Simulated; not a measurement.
Reactions of C$_{2}$H$_{6}$GeOSi (`[SiH3]C#C[O][GeH3]`).

Calculated with an electronic-structure code (gas phase, PBE0-D4/def2-TZVP geometries, no zero-point term in ΔE). CCSD(T)/CBS is the MP2 limit (def2-TZVPP, def2-QZVPP) plus CCSD(T) − MP2 in def2-TZVPP, frozen cores. This one scheme is used for every species, atoms too. Open shells (•) are unrestricted, without spin–orbit coupling. Spin–orbit coupling would lower the free atoms: a little for C, O, Si; clearly for Ge. For Ge outer-core shells are correlated without core-valence functions, so the limit isn't a true one: a few kJ/mol of doubt a bond, and 10 to 20 or more in all where bonds break to atoms. Scalar relativity is left out up to krypton. Each species was taken in one conformer, which may not be the lowest.

(1) Order these by ΔE at CCSD(T)/CBS, lowest first. (Best estimate.)
A. `[SiH3]C#C[O][GeH3]` + NH₃ → `NC#C[O][GeH3]` + SiH₄
B. `[SiH3]C#C[O][GeH3]` + `O[SiH](O)F` → `O[SiH](F)[O][GeH3]` + `OC#C[SiH3]`
C. `[SiH3]C#C[O][GeH3]` + `[NH2][AlH2]` → `[AlH2][NH]C#C[SiH3]` + `[OH][GeH3]`
D. `[SiH3]C#C[O][GeH3]` → 2 C• + Ge• + 6 H• + O• + Si•
E. `[SiH3]C#C[O][GeH3]` → `O[SiH2]C#[C][GeH3]`
F. `[SiH3]C#C[O][GeH3]` + `NC(=O)S` → `O=C(S)[NH][GeH3]` + `OC#C[SiH3]`
G. `[SiH3]C#C[O][GeH3]` + `NCS` → `NC[S][GeH3]` + `OC#C[SiH3]`
H. `[SiH3]C#C[O][GeH3]` → `OC#C[SiH3]` + `[GeH2]`

Largest T1 diagnostic: 0.015, for `NC(=O)S`.

## Answers

(1) E (-1.69 eV), C (-0.28 eV), G (-0.14 eV), B (+0.03 eV), F (+0.15 eV), A (+1.35 eV), H (+2.19 eV), D (+39.62 eV).

Wall times of runs on species here (3 to 11 atoms): PBE0-D4/def2-TZVPP single point (16 runs), 0.4 to 4.1 s each; MP2/def2-QZVPP single point (10 runs), 11 to 29 s each; PBE0-D4/def2-TZVP relaxation (16 runs), 2 to 73 s each; PBE0-D4/def2-TZVP vibrational analysis (14 runs), 3 s to 3.6 min each. They ran on 2 to 4 threads of various AMD EPYC, Arm Neoverse and Intel Xeon processors (where recorded). Some hosts were shared, so the times are rough. The program was a development build.
